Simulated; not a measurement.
Reactions of C₂H₄GeO (`OC#[C][GeH3]`).

Program: an electronic-structure code. Geometries: PBE0-D4/def2-TZVP. ΔE: electronic, gas phase. CBS: MP2 limit from def2 TZ/QZ plus the TZ coupled-cluster correction, frozen cores. This one scheme is used for every species. Functionals use def2-TZVPP. Elements past krypton have def2 core potentials. For Ge, Te outer-core shells are correlated without core-valence functions, which leaves a few kJ/mol of doubt a bond. Scalar relativity is left out up to krypton. One conformer a species, not always the lowest.

```csv
reaction,B2PLYP (kcal/mol),PBE0-D4 (kcal/mol),HF/CBS(def2) (kcal/mol),CCSD(T)/CBS(def2) (kcal/mol)
`OC#[C][GeH3]` + H–F → `[F][GeH3]` + `C#CO`,-8.8,-6.4,-12.5,-5.9
`OC#[C][GeH3]` + `NC1=C[SiH2]1` → `[GeH3][NH]C1=C[SiH2]1` + `C#CO`,3.6,4.1,3.7,2.6
`OC#[C][GeH3]` + NH₃ → `NC#[C][GeH3]` + H₂O,-9.0,-9.3,-8.7,-9.8
`OC#[C][GeH3]` + `OC[TeH]` → `[GeH3][O]C[TeH]` + `C#CO`,1.0,2.6,-0.4,1.1
`OC#[C][GeH3]` + `N=C=S` → `S=C=[N][GeH3]` + `C#CO`,-6.7,-5.4,-11.2,-6.6
`OC#[C][GeH3]` + CH₃OH → `C[O][GeH3]` + `C#CO`,-0.2,1.3,-1.1,0.5
`OC#[C][GeH3]` + `OC(O)=S` → `OC(=S)[O][GeH3]` + `C#CO`,-2.7,-1.1,-4.1,-2.4
`OC#[C][GeH3]` + `CNC` → `CN(C)C#CO` + GeH₄,17.1,14.7,18.8,18.5
```

Largest T1 diagnostic: 0.019, for `N=C=S`.

Wall times of runs on species here (2 to 13 atoms): PBE0-D4/def2-TZVPP single point (20 runs), 0.15 to 6 s each; PBE0-D4/def2-TZVP vibrational analysis (17 runs), 0.8 s to 4 min each. They ran on 2 to 4 threads of various AMD EPYC, Arm Neoverse and Intel Xeon processors (where recorded). Some hosts were shared with other jobs. The program was a development build.
